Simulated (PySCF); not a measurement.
Isomers of C4H5N3Si.

All values: PBE0/pcSseg-1 (PySCF) at GFN2-xTB geometries, gas phase, one conformer each.

Task: Rank by dipole moment, highest first.
A. `N#Cc1ccn([SiH3])n1`
B. `[CH2:1]=[N:2][Si@@H:3]1[CH2:4][C:5]([C:6]#[N:7])=[N:8]1` with C1–N2–Si3–C4 121°
C. `C#Cc1cnn([SiH3])n1`
D. `C#Cc1n[nH]nc1[SiH3]`

Result: A (6.49 D), B (4.73 D), C (0.70 D), D (0.32 D).

Task: Rank by the highest IAO charge on any atom, lowest value first.
A. `C#CC1=NN([SiH3])N=C1`
B. `[CH2:1]=[N:2][Si@@H:3]1[CH2:4][C:5]([C:6]#[N:7])=[N:8]1` with C1–N2–Si3–C4 121°
C. `C#Cc1n[nH]nc1[SiH3]`

Result: C (+0.622 e), A (+0.776 e), B (+1.133 e).

Task: Rank by the lowest Hirshfeld charge on any atom, lowest value first.
A. `[CH2:1]=[N:2][Si@@H:3]1[CH2:4][C:5]([C:6]#[N:7])=[N:8]1` with C1–N2–Si3–C4 121°
B. `C#Cc1n[nH]nc1[SiH3]`
C. `N#Cc1ccn([SiH3])n1`

Result: A (-0.263 e), C (-0.210 e), B (-0.128 e).

All values together:

```
               SMILES  μ (D)  HOMO (eV)  LUMO (eV)  lowest IAO charge (e)  highest IAO charge (e)  lowest Hirshfeld charge (e)  highest Hirshfeld charge (e)
   C#Cc1cnn([SiH3])n1   0.70      -7.34      -0.92             -0.218 (N)             +0.776 (Si)                   -0.128 (N)                   +0.393 (Si)
C=N[Si@@H]1CC(C#N)=N1   4.73      -7.40      -2.16             -0.585 (C)             +1.133 (Si)                   -0.263 (N)                   +0.447 (Si)
  C#Cc1n[nH]nc1[SiH3]   0.32      -7.43      -0.84             -0.217 (C)             +0.622 (Si)                   -0.128 (N)                   +0.318 (Si)
   N#Cc1ccn([SiH3])n1   6.49      -7.98      -1.06             -0.228 (N)             +0.772 (Si)                   -0.210 (N)                   +0.398 (Si)
```

Conformers: `[CH2:1]=[N:2][Si@@H:3]1[CH2:4][C:5]([C:6]#[N:7])=[N:8]1` with C1–N2–Si3–C4 121°.

Time and hardware: 4 timed runs behind this (PBE0/pcSseg-1 NMR shielding; inputs of 13 atoms) took 17 to 83 s of wall time each, on one thread of Arm Neoverse N1 or Arm Neoverse V2 (where recorded). Some hosts were shared with other jobs, which can slow a run.
